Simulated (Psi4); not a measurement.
C$_{3}$H$_{5}$ (SMILES [CH2]C=C), doublet, geometry from GFN2-xTB; M06-2X/6-311G** in Psi4.

Starting point, a job that works:

Here is a job for Psi4.
```
memory 2 GB

molecule {
0 2
C     1.21930413   -0.01255927   -0.15192021
C    -0.05035630    0.42088717    0.13622292
H     1.39641854   -1.02027681   -0.48494024
H     2.07179450    0.63423331   -0.05547914
H    -0.17289208    1.44506354    0.46770440
C    -1.17491144   -0.35848292    0.03182994
H    -2.15056839    0.02417330    0.26857681
H    -1.10897088   -1.38226320   -0.29265777
}

set {
  basis 6-311g**
  reference uks
}

energy('m06-2x')
print_variables()
```

It converges to -117.22105 Eh.

Edit:
```diff
+units bohr
 }
```

Problem. Predict the outcome of the edited job.

Solution. Units bohr was typed over coordinates in ångström. The run ends without an error, but with the wrong result: -110.95979 Eh against -117.22105 Eh for the correct input (6.26 Eh). Signs: nuclear repulsion 123.77 Eh in place of 65.50 Eh; <S^2> 0.75 in place of 0.78.

Edit:
```diff
-H    -2.15056839    0.02417330    0.26857681
+Hh    -2.15056839    0.02417330    0.26857681
```

Problem. What happens when this is run?

Solution. The element symbol of atom 7 was typed as Hh. The program stops before any SCF cycle: `qcelemental.exceptions.NotAnElementError: Hh`.

Edit:
```diff
 molecule {
-0 2
+0 4
```

Problem. What happens when this is run?

Solution. The multiplicity was typed as 4. The run ends without an error, but with the wrong result: -116.99481 Eh against -117.22105 Eh for the correct input (142.0 kcal/mol). Signs: <S^2> 3.76 in place of 0.78.

Edit:
```diff
-memory 2 GB
+memory 2 MB
```

Problem. Predict the outcome of the edited job.

Solution. The memory is far too small. The program stops before any SCF cycle: `psi4.driver.p4util.exceptions.ValidationError: set_memory(): Requested 1.91 MiB (2.0 MB); minimum 250 MiB (263 MB). Please, sir, I want some more.`.
